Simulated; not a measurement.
Values are calculated unless marked as measured or tabulated.
The thallium ion Tl4+, configuration [Kr] 4d10 4f14 5s2 5p5.5 5d9 6d0.5 (fractional occupations, a model configuration).

Level of theory: Dirac Kohn-Sham, exchange-only PBE, spin-unpolarised, spherical densities, finite nucleus; open shells are shared between the two j in proportion to 2j + 1; Fermi nuclear charge, rms radius 5.4759 fm (a radial shooting solver on a logarithmic mesh with Libxc functionals).

Energy parts (eV):
part                   energy
total              -551653.79
kinetic             638810.12
electron-nucleus  -1389774.37
Hartree             209521.56
exchange            -10211.10

Orbitals (lengths in bohr, moments of r in powers of bohr):
| orbital | occ. | eigenvalue (eV) | <r^4> |
|---|---|---|---|
| 1s1/2 | 2 | -85486.44 | 3.761e-07 |
| 2s1/2 | 2 | -15251.34 | 0.00005419 |
| 2p1/2 | 2 | -14647.63 | 0.00003200 |
| 2p3/2 | 4 | -12582.03 | 0.00005093 |
| 3s1/2 | 2 | -3678.692 | 0.001961 |
| 3p1/2 | 2 | -3405.156 | 0.001701 |
| 3p3/2 | 4 | -2945.952 | 0.002394 |
| 3d3/2 | 4 | -2492.542 | 0.001575 |
| 3d5/2 | 6 | -2394.451 | 0.001745 |
| 4s1/2 | 2 | -860.3091 | 0.04332 |
| 4p1/2 | 2 | -742.2273 | 0.04584 |
| 4p3/2 | 4 | -630.5420 | 0.06368 |
| 4d3/2 | 4 | -437.3355 | 0.07432 |
| 4d5/2 | 6 | -416.4897 | 0.08199 |
| 4f5/2 | 6 | -167.0210 | 0.1317 |
| 4f7/2 | 8 | -162.4118 | 0.1392 |
| 5s1/2 | 2 | -180.3151 | 1.047 |
| 5p1/2 | 1.83333 | -140.3297 | 1.416 |
| 5p3/2 | 3.66667 | -119.5813 | 2.038 |
| 5d3/2 | 3.6 | -63.7268 | 5.343 |
| 5d5/2 | 5.4 | -61.1742 | 6.012 |
| 6d3/2 | 0.2 | -23.1763 | 217.4 |
| 6d5/2 | 0.3 | -22.7900 | 233.0 |

The highest occupied level is 6d5/2 at -22.790 eV. The electron density at the nucleus is 2.523e+06 e/bohr^3. Summed over all electrons, <r^2> = 39.19 bohr^2, which gives a Langevin (diamagnetic) susceptibility term of -31 x 10^-6 cm^3/mol.

Run on one thread of a shared host, so times are rough (Intel(R) Xeon(R) Platinum 8259CL CPU @ 2.50GHz): 0.24 s of CPU time, 0.24 s wall, 14 iterations on 2228 mesh points.
